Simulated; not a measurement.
Calculated with an electronic-structure code (gas phase, PBE0-D4/def2-TZVP geometries, no zero-point term in ΔE). CBS: MP2 limit from def2 TZ/QZ plus the TZ coupled-cluster correction, frozen cores. This one scheme is used for every species. DFT in def2-TZVPP. B3LYP here is the variant with VWN-RPA as its local correlation; programs differ in this. Elements past krypton have def2 core potentials. For W outer-core shells are correlated without core-valence functions, which leaves a few kJ/mol of doubt a bond. Each species was taken in one conformer, which may not be the lowest.

Reaction (formal exchange of groups at a W–N bond): `[NH2][W](=[O])([F])=[S]` + CH₄ → `[CH3][W](=[O])([F])=[S]` + NH₃

| level | ΔE (kJ/mol) | difference from CCSD(T)/CBS |
| --- | --- | --- |
| PBE-D4 | 93.6 | 4.9 |
| revPBE-D4 | 94.3 | 5.6 |
| B97M-V | 97.5 | 8.8 |
| PBE0-D4 | 92.2 | 3.5 |
| BHLYP-D4 | 96.2 | 7.5 |
| CAM-B3LYP-D4 | 98.9 | 10.2 |
| revPBE | 92.8 | 4.1 |
| BLYP | 98.7 | 10.0 |
| B3LYP | 97.7 | 9.0 |
| r2SCANh | 96.3 | 7.6 |
| r2SCAN0 | 94.8 | 6.1 |
| CCSD(T)/def2-SVP | 98.3 | 9.6 |
| SCS-MP2/def2-TZVPP | 92.3 | 3.6 |
| CCSD/def2-TZVPP | 88.4 | -0.3 |
| MP2/def2-QZVPP | 90.8 | 2.1 |
| MP2/CBS(def2) | 90.8 | 2.1 |
| CCSD(T)/CBS | 88.7 | 0 |

Largest T1 diagnostic among the species: 0.023, so the coupled-cluster value is less sure than usual.

Leaving LDA and LC-ωPBE aside and taking each functional with its dispersion term where it has one, the values, not all of them listed here, spread over 7.1 kJ/mol, from PBE-QIDH to CAM-B3LYP-D4. At CCSD(T), def2-SVP lies +9.6 kJ/mol from the extrapolated value and def2-TZVPP +0.9 kJ/mol.

CCSD(T)/CBS has its own doubt, a few kJ/mol and more with outer-core shells, so smaller differences from it don't rank the levels.

Wall-clock times of runs on species here (4 to 8 atoms): revPBE-D4/def2-TZVPP single point (4 runs), 0.25 to 5.5 s each; CAM-B3LYP-D4/def2-TZVPP single point (4 runs), 0.35 to 8.5 s each; B97M-V/def2-TZVPP single point (4 runs), 1 to 21 s each; PBE0-D4/def2-TZVP relaxation (4 runs), 0.85 to 55 s each. They ran on 2 threads of AMD EPYC 7R13 (where recorded). Some hosts were shared, and the program was a development build.
